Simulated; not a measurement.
`C[Si@H](N)[Si@@H](N)F` + CH₃OH → `CO[SiH](C)N` + `N[SiH2]F`  (cleavage of the Si–Si bond)

Computed with an electronic-structure code on PBE0-D4/def2-TZVP structures; ΔE is electronic, products minus reactants. CCSD(T)/CBS is the MP2 limit (def2-TZVPP, def2-QZVPP) plus CCSD(T) − MP2 in def2-TZVPP, frozen cores. This one scheme is used for every species. DFT in def2-TZVPP. B3LYP here is the variant with VWN-RPA as its local correlation; programs differ in this. Each species was taken in one conformer, which may not be the lowest.

`C[Si@H](N)[Si@@H](N)F`:

Cartesian coordinates in Å:
```
C -0.095 -0.046 -2.053
Si 0.743 -0.513 -0.449
N -0.095 -1.883 0.213
Si 0.471 1.153 1.176
N -1.201 1.200 1.494
F 1.364 0.761 2.466
H 0.399 0.817 -2.508
H -0.051 -0.869 -2.772
H -1.143 0.210 -1.882
H 2.194 -0.749 -0.735
H -0.312 -2.654 -0.402
H 0.207 -2.238 1.108
H 0.903 2.533 0.830
H -1.737 0.347 1.490
H -1.645 1.931 2.025
```

CH₃OH:

Z-matrix (Å, degrees):
```
C
O 1 1.409
H 1 1.097 2 112.4
H 1 1.090 2 107.0 3 -118.5
H 1 1.097 2 112.4 3 123.0
H 2 0.959 1 108.5 3 -61.6
```

`CO[SiH](C)N`:

```xyz
14

C     0.704   -1.334   -1.339
O     1.290   -0.572   -0.314
Si    0.418    0.351    0.738
C    -0.508    1.693   -0.164
N    -0.736   -0.519    1.652
H     0.290   -0.697   -2.130
H    -0.098   -1.977   -0.958
H     1.473   -1.970   -1.782
H     1.470    0.878    1.639
H     0.166    2.255   -0.815
H    -0.963    2.393    0.541
H    -1.306    1.281   -0.788
H    -0.489   -1.234    2.313
H    -1.711   -0.549    1.406
```

`N[SiH2]F`:

Cartesian coordinates in Å:
```
N -1.028 0.201 -0.027
Si 0.641 -0.059 0.117
F 1.281 -0.962 -1.046
H -1.409 0.866 -0.679
H -1.700 -0.504 0.224
H 0.891 -0.790 1.378
H 1.325 1.250 0.033
```

```
             level  ΔE (kcal/mol)  difference from CCSD(T)/CBS
           PBE0-D4          -26.4                          4.3
          B3LYP-D4          -29.8                          0.9
           ωB97X-V          -29.9                          0.8
               PBE          -25.1                          5.6
            r2SCAN          -29.9                          0.8
             B3LYP          -30.8                         -0.1
SCS-MP2/def2-TZVPP          -33.1                         -2.4
    MP2/def2-QZVPP          -32.6                         -1.9
SCS-MP2/def2-QZVPP          -33.1                         -2.4
    CCSD/CBS(def2)          -31.4                         -0.7
       CCSD(T)/CBS          -30.7                            0
```

Largest T1 diagnostic among the species: 0.011.

From PBE to PBE0 (25 % exact exchange), in def2-TZVPP and without D4, ΔE moves by −1.9 kcal/mol. In def2-TZVPP, CCSD(T) changes the Hartree–Fock value by +5.2 kcal/mol (the triples alone add +0.7 kcal/mol) and MP2 changes it by +3.5 kcal/mol. The D4 term adds +1.1 kcal/mol with B3LYP and +0.7 kcal/mol with PBE0; it sums over pairs of atoms, weighted by their polarisabilities, and B3LYP, whose exchange is more repulsive, gets the larger term.

CCSD(T)/CBS has its own doubt, a few kJ/mol and more with outer-core shells, so smaller differences from it don't rank the levels.

Wall-clock times of runs on species here (6 to 15 atoms): PBE0-D4/def2-TZVPP single point (4 runs), 1.2 to 2.8 s each on 2 threads, plus one NVIDIA H100 GPU for 2 of the runs; B3LYP-D4/def2-TZVPP single point (4 runs), 1.6 to 2.5 s each on 2 threads, plus one NVIDIA H100 GPU for 2 of the runs; MP2/def2-QZVPP single point (3 runs), 3.8 to 8.5 s each on 2 threads, plus one NVIDIA H100 GPU for 2 of the runs; CCSD(T)/def2-TZVPP single point (4 runs), 3.7 to 21 s each on 2 threads, plus one NVIDIA H100 GPU for 2 of the runs; PBE0-D4/def2-TZVP vibrational analysis (2 runs), 29 to 43 s each on 2 threads; CCSD(T)/def2-QZVPP single point, 87 s on 2 threads. The processor was AMD EPYC 7R13 (where recorded). Some hosts and some GPUs were shared with other jobs. The program was a development build.
